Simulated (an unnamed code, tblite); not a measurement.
Removing an electron: BeMe(NMe2) (C3H9BeN). Charge 0, multiplicity 1. Geometry: PBE-D4/def2-SVP. The unnamed code, gas phase; energy differences of separate SCF runs; the oxidised species was run as a doublet alone.

```xyz
14

Be   -0.666   -0.149   -0.676
C    -1.850   -0.399   -1.846
H    -1.456   -0.854   -2.781
H    -2.351    0.550   -2.140
H    -2.660   -1.069   -1.482
N     0.394    0.082    0.387
C     1.165    1.306    0.496
C     0.742   -0.898    1.398
H     1.019    1.808    1.485
H     0.874    2.034   -0.289
H     2.263    1.123    0.389
H     0.135   -1.821    1.287
H     1.817   -1.200    1.339
H     0.574   -0.512    2.434
```

The xTB rows come from tblite.

Estimate orbital energies and vertical ionisation energies at: GFN1-xTB; GFN2-xTB; PBE-D4/def2-TZVP; r2SCAN-D4/def2-TZVP; PBE0-D4/def2-TZVP.


| level | −HOMO (eV) | vertical IE (eV) | −LUMO (eV) | HOMO–LUMO gap (eV) |
| --- | --- | --- | --- | --- |
| GFN1-xTB | 9.94 | 13.35 | 5.35 | 4.59 |
| GFN2-xTB | 9.27 | 12.60 | 4.13 | 5.15 |
| PBE-D4/def2-TZVP | 4.92 | 8.17 | 0.53 | 4.38 |
| r2SCAN-D4/def2-TZVP | 5.11 | 8.08 | -0.06 | 5.17 |
| PBE0-D4/def2-TZVP | 6.16 | 8.19 | -0.07 | 6.23 |

Relaxing the oxidised species (PBE-D4/def2-SVP) changes its energy by -0.18 eV at PBE-D4/def2-TZVP, so the adiabatic ionisation energy to this nearest minimum is 7.99 eV. At PBE0-D4/def2-TZVP it is 8.00 eV.   Raw xTB energy differences between charge states are shifted by several eV; the methods need an empirical correction for them.

Wall-clock times with 14 atoms in the input: PBE-D4/def2-TZVP single point in the unnamed code (3 runs), 4.4 to 11 s each on 2 threads; PBE0-D4/def2-TZVP single point in the unnamed code (2 runs), 6 to 13 s each on 2 threads; r2SCAN-D4/def2-TZVP single point in the unnamed code (2 runs), 11 to 17 s each on 2 threads. They ran on Arm Neoverse N1. Each time covers all that its run computed. The hosts were shared, so the times are rough. The unnamed code was a development build.
